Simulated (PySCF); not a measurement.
PySCF input file for C3H6BNO, SMILES C#CB(O)NC, M06-2X/def2-TZVP. Geometry: PBE0-D3(BJ)/def2-SVP. The structure was generated by enumeration, and PubChem lists no compound with its InChIKey, so it may never have been made. Other conformers were not sampled.

```python
import numpy as np
from pyscf import gto, scf, dft, lo
from pyscf.data import radii
from pyscf.prop.polarizability import rks as pol

mol = gto.M(
    atom='''
    C     1.26359429    2.11471087   -0.00000000
    C     0.45358043    1.20636924    0.00000000
    B    -0.61018488    0.07831537    0.00000000
    O    -1.94917863    0.37750203   -0.00000000
    N    -0.22879365   -1.27059596    0.00000000
    C     1.10216034   -1.81197200    0.00000000
    H     1.98168865    2.91503938   -0.00000000
    H    -2.10523299    1.32512610   -0.00000000
    H    -0.97766630   -1.95426927    0.00000000
    H     1.29971393   -2.43382205   -0.89080434
    H     1.29971393   -2.43382205    0.89080433
    H     1.83168131   -0.99032210    0.00000000
    ''',
    basis='def2-TZVP',
    charge=0,
    spin=0,
    symmetry=True,
    max_memory=1600,
    verbose=4,
)
mf = dft.RKS(mol, xc='m06-2x').density_fit(auxbasis='def2-universal-jkfit')
mf.grids.level = 4
mf.conv_tol = 1e-10
mf.max_cycle = 100
mf.kernel()
mf.analyze()

# [left out here: the lines that compute and print the populations, bond orders and multipoles]
```

Log of the run:

```
PySCF version 2.14.0

[INPUT] verbose = 4
[INPUT] num. atoms = 12
[INPUT] num. electrons = 44
[INPUT] charge = 0
[INPUT] spin (= nelec alpha-beta = 2S) = 0
[INPUT] symmetry True subgroup None
[INPUT] Mole.unit = angstrom
[INPUT] Symbol           X                Y                Z      unit          X                Y                Z       unit  Magmom
[INPUT]  1 C      1.263594290000   2.114710870000   0.000000000000 AA    2.387847140664   3.996224376941   0.000000000000 Bohr   0.0
[INPUT]  2 C      0.453580430000   1.206369240000   0.000000000000 AA    0.857142788162   2.279707468700   0.000000000000 Bohr   0.0
[INPUT]  3 B     -0.610184880000   0.078315370000   0.000000000000 AA   -1.153082308551   0.147994600644   0.000000000000 Bohr   0.0
[INPUT]  4 O     -1.949178630000   0.377502030000   0.000000000000 AA   -3.683413778555   0.713375448167   0.000000000000 Bohr   0.0
[INPUT]  5 N     -0.228793650000  -1.270595960000   0.000000000000 AA   -0.432357337540  -2.401078379379   0.000000000000 Bohr   0.0
[INPUT]  6 C      1.102160340000  -1.811972000000   0.000000000000 AA    2.082781187958  -3.424130825380   0.000000000000 Bohr   0.0
[INPUT]  7 H      1.981688650000   2.915039380000   0.000000000000 AA    3.744848812659   5.508626070522   0.000000000000 Bohr   0.0
[INPUT]  8 H     -2.105232990000   1.325126100000   0.000000000000 AA   -3.978313779499   2.504125409513   0.000000000000 Bohr   0.0
[INPUT]  9 H     -0.977666300000  -1.954269270000   0.000000000000 AA   -1.847521548217  -3.693033693954   0.000000000000 Bohr   0.0
[INPUT] 10 H      1.299713930000  -2.433822050000  -0.890804340000 AA    2.456103367982  -4.599257110427  -1.683376233174 Bohr   0.0
[INPUT] 11 H      1.299713930000  -2.433822050000   0.890804330000 AA    2.456103367982  -4.599257110427   1.683376214277 Bohr   0.0
[INPUT] 12 H      1.831681310000  -0.990322100000   0.000000000000 AA    3.461376023385  -1.871437544104   0.000000000000 Bohr   0.0

nuclear repulsion = 197.956416701619
point group symmetry = Cs
symmetry origin: [-4.29483218e-09  1.71793301e-09 -4.29483207e-10]
symmetry axis x: [ 1.00000000e+00 -2.69693399e-09 -1.99382860e-10]
symmetry axis y: [-2.69693399e-09 -1.00000000e+00 -2.61565506e-10]
symmetry axis z: [ 1.99382859e-10 -2.61565471e-10  1.00000000e+00]
num. orbitals of irrep A' = 152
num. orbitals of irrep A" = 70
number of shells = 90
number of NR pGTOs = 324
number of NR cGTOs = 222
basis = def2-TZVP
ecp = {}


******** <class 'pyscf.df.df_jk.DFSymAdaptedRKS'> ********
method = DFSymAdaptedRKS
initial guess = minao
damping factor = 0
level_shift factor = 0
DIIS = <class 'pyscf.scf.diis.CDIIS'>
diis_start_cycle = 1
diis_space = 8
diis_damp = 0
SCF conv_tol = 1e-10
SCF conv_tol_grad = None
SCF max_cycles = 100
direct_scf = False
XC library pyscf.dft.libxc version 7.1.2
    S. Lehtola, C. Steigemann, M. J. T. Oliveira, and M. A. L. Marques,  SoftwareX 7, 1–5 (2018)
XC functionals = m06-2x
    Y. Zhao and D. G. Truhlar,  Theor. Chem. Acc. 120, 215 (2008)
    Y. Zhao and D. G. Truhlar,  Theor. Chem. Acc. 120, 215 (2008)
radial grids:
    Treutler-Ahlrichs [JCP 102, 346 (1995); DOI:10.1063/1.469408] (M4) radial grids

becke partition: Becke, JCP 88, 2547 (1988); DOI:10.1063/1.454033
pruning grids: <function nwchem_prune>
grids dens level: 4
symmetrized grids: True
atomic radii adjust function: <function treutler_atomic_radii_adjust>
small_rho_cutoff = 0
Freeze 0 electrons in irreps []
    44 free electrons in irreps A' A"
Set gradient conv threshold to 1e-05
Initial guess from minao.
tot grids = 264312
******** <class 'pyscf.df.df.DF'> ********
auxbasis = def2-universal-jkfit
init E= -273.576108550094
HOMO (A") = -0.293352920204657  LUMO (A") = -0.057112725846651  gap/eV = 6.42842
cycle= 1 E= -272.708492275171  delta_E= 0.868  |g|= 0.638  |ddm|= 3.08
HOMO (A") = -0.252441158448435  LUMO (A") = 0.0514591780302445  gap/eV = 8.26955
cycle= 2 E= -272.701986642798  delta_E= 0.00651  |g|= 0.714  |ddm|= 0.98
HOMO (A") = -0.309488299288748  LUMO (A") = 0.0280359380055951  gap/eV = 9.18450
cycle= 3 E= -272.789976424843  delta_E= -0.088  |g|= 0.0854  |ddm|= 0.475
HOMO (A") = -0.314478809834817  LUMO (A") = 0.0226010588363739  gap/eV = 9.17241
cycle= 4 E= -272.791075446529  delta_E= -0.0011  |g|= 0.0487  |ddm|= 0.0755
HOMO (A") = -0.313080718431395  LUMO (A") = 0.0242480139579652  gap/eV = 9.17918
cycle= 5 E= -272.791565870986  delta_E= -0.00049  |g|= 0.0177  |ddm|= 0.0379
HOMO (A") = -0.312093869912557  LUMO (A") = 0.0256534509584724  gap/eV = 9.19057
cycle= 6 E= -272.791638834632  delta_E= -7.3e-05  |g|= 0.00374  |ddm|= 0.0136
HOMO (A") = -0.312538306742839  LUMO (A") = 0.0254600208951019  gap/eV = 9.19740
cycle= 7 E= -272.791641707839  delta_E= -2.87e-06  |g|= 0.00133  |ddm|= 0.00361
HOMO (A") = -0.312378441781254  LUMO (A") = 0.0254306128017119  gap/eV = 9.19225
cycle= 8 E= -272.791642050591  delta_E= -3.43e-07  |g|= 0.00035  |ddm|= 0.0012
HOMO (A") = -0.312414351872269  LUMO (A") = 0.0254588623891203  gap/eV = 9.19400
[...]
pop of  1 C 4f+3          0.00118
pop of  2 B 1s            1.99975
pop of  2 B 2s            0.67689
pop of  2 B 3s            0.00537
pop of  2 B 4s            0.00054
pop of  2 B 5s            0.00129
pop of  2 B 2px           0.66608
pop of  2 B 2py           0.75571
pop of  2 B 2pz           0.53362
pop of  2 B 3px           0.01195
pop of  2 B 3py           0.00766
pop of  2 B 3pz           0.00173
pop of  2 B 4px           0.00230
pop of  2 B 4py           0.00183
pop of  2 B 4pz           0.00014
pop of  2 B 3dxy          0.00221
pop of  2 B 3dyz          0.00638
pop of  2 B 3dz^2         0.00136
pop of  2 B 3dxz          0.00421
pop of  2 B 3dx2-y2       0.00173
pop of  2 B 4dxy          0.00062
pop of  2 B 4dyz          0.00030
pop of  2 B 4dz^2         0.00010
pop of  2 B 4dxz          0.00010
pop of  2 B 4dx2-y2       0.00052
pop of  2 B 4f-3          0.00025
pop of  2 B 4f-2          0.00015
pop of  2 B 4f-1          0.00066
pop of  2 B 4f+0          0.00063
pop of  2 B 4f+1          0.00047
pop of  2 B 4f+2          0.00001
pop of  2 B 4f+3          0.00026
pop of  3 O 1s            1.99998
pop of  3 O 2s            1.56562
pop of  3 O 3s            0.00322
pop of  3 O 4s            0.00086
pop of  3 O 5s            0.00001
pop of  3 O 2px           1.64701
pop of  3 O 2py           1.49338
pop of  3 O 2pz           1.80679
pop of  3 O 3px           0.00363
pop of  3 O 3py           0.00459
pop of  3 O 3pz           0.00365
pop of  3 O 4px           0.00036
pop of  3 O 4py           0.00051
pop of  3 O 4pz           0.00052
pop of  3 O 3dxy          0.00109
pop of  3 O 3dyz          0.00091
pop of  3 O 3dz^2         0.00309
pop of  3 O 3dxz          0.00139
pop of  3 O 3dx2-y2       0.00443
pop of  3 O 4dxy          0.00010
pop of  3 O 4dyz          0.00006
pop of  3 O 4dz^2         0.00030
pop of  3 O 4dxz          0.00009
pop of  3 O 4dx2-y2       0.00015
pop of  3 O 4f-3          0.00037
pop of  3 O 4f-2          0.00003
pop of  3 O 4f-1          0.00026
pop of  3 O 4f+0          0.00015
pop of  3 O 4f+1          0.00019
pop of  3 O 4f+2          0.00000
pop of  3 O 4f+3          0.00024
pop of  4 N 1s            1.99997
pop of  4 N 2s            1.20884
pop of  4 N 3s            0.00186
pop of  4 N 4s            0.00073
pop of  4 N 5s            0.00002
pop of  4 N 2px           1.17270
pop of  4 N 2py           1.29282
pop of  4 N 2pz           1.63491
pop of  4 N 3px           0.00225
pop of  4 N 3py           0.00110
pop of  4 N 3pz           0.01391
pop of  4 N 4px           0.00069
pop of  4 N 4py           0.00045
pop of  4 N 4pz           0.00012
pop of  4 N 3dxy          0.00083
pop of  4 N 3dyz          0.00012
pop of  4 N 3dz^2         0.00249
pop of  4 N 3dxz          0.00017
pop of  4 N 3dx2-y2       0.00066
pop of  4 N 4dxy          0.00029
pop of  4 N 4dyz          0.00006
pop of  4 N 4dz^2         0.00018
pop of  4 N 4dxz          0.00006
pop of  4 N 4dx2-y2       0.00016
pop of  4 N 4f-3          0.00051
pop of  4 N 4f-2          0.00001
pop of  4 N 4f-1          0.00044
pop of  4 N 4f+0          0.00038
pop of  4 N 4f+1          0.00040
pop of  4 N 4f+2          0.00002
pop of  4 N 4f+3          0.00038
pop of  5 C 1s            1.99995
pop of  5 C 2s            1.01436
pop of  5 C 3s            0.00233
pop of  5 C 4s            0.00095
pop of  5 C 5s            0.00005
pop of  5 C 2px           0.92962
pop of  5 C 2py           1.11592
pop of  5 C 2pz           1.13063
pop of  5 C 3px           0.00401
pop of  5 C 3py           0.00255
pop of  5 C 3pz           0.00264
pop of  5 C 4px           0.00045
pop of  5 C 4py           0.00028
pop of  5 C 4pz           0.00017
pop of  5 C 3dxy          0.00134
pop of  5 C 3dyz          0.00159
pop of  5 C 3dz^2         0.00142
pop of  5 C 3dxz          0.00248
pop of  5 C 3dx2-y2       0.00088
pop of  5 C 4dxy          0.00022
pop of  5 C 4dyz          0.00016
pop of  5 C 4dz^2         0.00009
pop of  5 C 4dxz          0.00007
pop of  5 C 4dx2-y2       0.00012
pop of  5 C 4f-3          0.00027
pop of  5 C 4f-2          0.00006
pop of  5 C 4f-1          0.00105
pop of  5 C 4f+0          0.00001
pop of  5 C 4f+1          0.00009
pop of  5 C 4f+2          0.00003
pop of  5 C 4f+3          0.00029
pop of  6 H 1s            0.81569
pop of  6 H 2s            0.00721
pop of  6 H 3s            0.00391
pop of  6 H 2px           0.00053
pop of  6 H 2py           0.00064
pop of  6 H 2pz           0.00007
pop of  7 H 1s            0.62551
pop of  7 H 2s            0.00760
pop of  7 H 3s            0.00575
pop of  7 H 2px           0.00094
pop of  7 H 2py           0.00087
pop of  7 H 2pz           0.00172
pop of  8 H 1s            0.75062
pop of  8 H 2s            0.00579
pop of  8 H 3s            0.00388
pop of  8 H 2px           0.00041
pop of  8 H 2py           0.00031
pop of  8 H 2pz           0.00134
pop of  9 H 1s            0.88652
pop of  9 H 2s            0.00394
pop of  9 H 3s            0.00247
pop of  9 H 2px           0.00015
pop of  9 H 2py           0.00026
pop of  9 H 2pz           0.00055
pop of  10 H 1s           0.88652
pop of  10 H 2s           0.00394
pop of  10 H 3s           0.00247
pop of  10 H 2px          0.00015
pop of  10 H 2py          0.00026
pop of  10 H 2pz          0.00055
pop of  11 H 1s           0.86675
pop of  11 H 2s           0.00392
pop of  11 H 3s           0.00248
pop of  11 H 2px          0.00045
pop of  11 H 2py          0.00042
pop of  11 H 2pz          0.00007
 [note: PySCF takes these on meta-Lowdin orbitals]
 ** Mulliken atomic charges  **
charge of    0C =     -0.17657
charge of    1C =     -0.14941
charge of    2B =      0.31521
charge of    3O =     -0.54300
charge of    4N =     -0.33749
charge of    5C =     -0.21407
charge of    6H =      0.17196
charge of    7H =      0.35760
charge of    8H =      0.23764
charge of    9H =      0.10611
charge of   10H =      0.10611
charge of   11H =      0.12592
Dipole moment(X, Y, Z, Debye):  0.85124,  0.08262, -0.00000
Mulliken charges [-0.1593 -0.2768  0.3443 -0.4513 -0.3575 -0.3059  0.2108  0.3341  0.2359
  0.1367  0.1367  0.1525] spin [0. 0. 0. 0. 0. 0. 0. 0. 0. 0. 0. 0.]
lowdin charges [-0.0674 -0.0233 -0.8414  0.178   0.1572 -0.3073  0.13    0.2123  0.204
  0.1127  0.1127  0.1325] spin [0. 0. 0. 0. 0. 0. 0. 0. 0. 0. 0. 0.]
meta_lowdin charges [-0.1766 -0.1494  0.3152 -0.543  -0.3375 -0.2141  0.172   0.3576  0.2376
  0.1061  0.1061  0.1259] spin [0. 0. 0. 0. 0. 0. 0. 0. 0. 0. 0. 0.]
IAO charges [-0.2041 -0.1772  0.4038 -0.5794 -0.4309 -0.2845  0.2009  0.3771  0.2717
  0.134   0.134   0.1545] spin [0. 0. 0. 0. 0. 0. 0. 0. 0. 0. 0. 0.]
bond order C1-C2: Mayer 3.094, Wiberg (Lowdin) 2.914
bond order C1-B3: Mayer 0.078, Wiberg (Lowdin) 0.357
bond order C2-B3: Mayer 1.013, Wiberg (Lowdin) 1.150
bond order C2-O4: Mayer -0.010, Wiberg (Lowdin) 0.107
bond order B3-O4: Mayer 1.257, Wiberg (Lowdin) 1.932
bond order C2-N5: Mayer -0.009, Wiberg (Lowdin) 0.126
bond order B3-N5: Mayer 1.357, Wiberg (Lowdin) 1.680
bond order O4-N5: Mayer 0.008, Wiberg (Lowdin) 0.112
bond order B3-C6: Mayer 0.014, Wiberg (Lowdin) 0.235
bond order N5-C6: Mayer 0.910, Wiberg (Lowdin) 1.336
bond order C1-H7: Mayer 0.878, Wiberg (Lowdin) 0.916
bond order C2-H7: Mayer 0.077, Wiberg (Lowdin) 0.119
bond order B3-H8: Mayer 0.023, Wiberg (Lowdin) 0.147
bond order O4-H8: Mayer 0.871, Wiberg (Lowdin) 0.947
bond order B3-H9: Mayer 0.015, Wiberg (Lowdin) 0.134
bond order N5-H9: Mayer 0.909, Wiberg (Lowdin) 0.827
bond order C6-H10: Mayer 0.970, Wiberg (Lowdin) 0.925
bond order C6-H11: Mayer 0.970, Wiberg (Lowdin) 0.925
bond order C6-H12: Mayer 0.977, Wiberg (Lowdin) 0.900
dipole / D [ 0.8512  0.0826 -0.    ] traceless quadrupole (Buckingham) / D A [[-2.1079  0.641  -0.    ]
 [ 0.641   8.9677  0.    ]
 [-0.      0.     -6.8598]]
ESP charges [-0.4267 -0.075   0.3971 -0.6794 -0.3168 -0.3949  0.3179  0.4437  0.3073
  0.1313  0.1313  0.1641]
Isotropic polarizability 58.077975737
Polarizability anisotropy 28.1898158412
 [note: PySCF takes this from the diagonal elements only; the xy element, 5.75 bohr^3 in this frame, is left out, so the full anisotropy is larger]
```

The calculation finished and met its thresholds.
